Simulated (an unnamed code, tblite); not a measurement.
Series AlH2X: gap (eV) at several levels, gas phase, relaxed structures; the unnamed code, xTB through tblite. The structures are stationary points that may keep the symmetry of their start.

```
                species    state             geometry  GFN2-xTB  PBE-D4/def2-TZVP  r2SCAN-D4/def2-TZVP  PBE0-D4/def2-SVP  PBE0-D4/def2-TZVP
     AlH2(SMe) (CH5AlS)  singlet  r2SCAN-D4/def2-TZVP      3.89              4.09                 4.64              5.96               5.95
   AlH2(vinyl) (C2H5Al)  singlet    PBE0-D4/def2-TZVP      3.83              4.31                 4.85              6.46               6.44
        AlH2Et (C2H7Al)  singlet    PBE0-D4/def2-TZVP      4.37              4.16                 4.75              6.20               6.17
AlH2(CH2SiH3) (CH7AlSi)  singlet  r2SCAN-D4/def2-TZVP      4.39              4.62                 5.23              6.64               6.61
    AlH2(OEt) (C2H7AlO)  singlet      PBE-D4/def2-SVP      4.71              4.45                 5.12              6.68               6.63
   AlH2(NMe2) (C2H8AlN)  singlet     PBE0-D4/def2-SVP      3.52              3.74                 4.26              5.75               5.67
     AlH2(iPr) (C3H9Al)  singlet   r2SCAN-D4/def2-SVP      4.12              3.84                 4.41              5.84               5.81
     AlH2(nPr) (C3H9Al)  singlet   r2SCAN-D4/def2-SVP      4.40              4.19                 4.78              6.23               6.19
   AlH2(OiPr) (C3H9AlO)  singlet   r2SCAN-D4/def2-SVP      4.83              4.64                 5.29              6.86               6.82
```

Estimate the column for PBE-D4/def2-SVP.

AlH2(SMe) (CH5AlS) 4.10; AlH2(vinyl) (C2H5Al) 4.32; AlH2Et (C2H7Al) 4.16; AlH2(CH2SiH3) (CH7AlSi) 4.62; AlH2(OEt) (C2H7AlO) 4.46; AlH2(NMe2) (C2H8AlN) 3.81; AlH2(iPr) (C3H9Al) 3.84; AlH2(nPr) (C3H9Al) 4.20; AlH2(OiPr) (C3H9AlO) 4.65.

Over the 9 species that have every level, the mean is 4.23 at GFN2-xTB, 4.24 at PBE-D4/def2-SVP, 4.23 at PBE-D4/def2-TZVP, 4.82 at r2SCAN-D4/def2-TZVP, 6.29 at PBE0-D4/def2-SVP, 6.25 at PBE0-D4/def2-TZVP. Orbital gaps grow with the share of exact exchange and aren't one observable across functionals.

Run times, on various AMD EPYC, Arm Neoverse and Intel Xeon processors: PBE-D4/def2-TZVP single point in the unnamed code (22 runs, 8 to 14 atoms), 0.75 to 6.5 s each on 2 to 4 threads; r2SCAN-D4/def2-SVP relaxation in the unnamed code (3 runs, 13 to 14 atoms), 7 to 43 s each on 2 to 4 threads; PBE0-D4/def2-SVP relaxation in the unnamed code (12 atoms), 21 s on 4 threads. Each time covers all that its run computed. The hosts were shared with other jobs. The unnamed code was a development build.
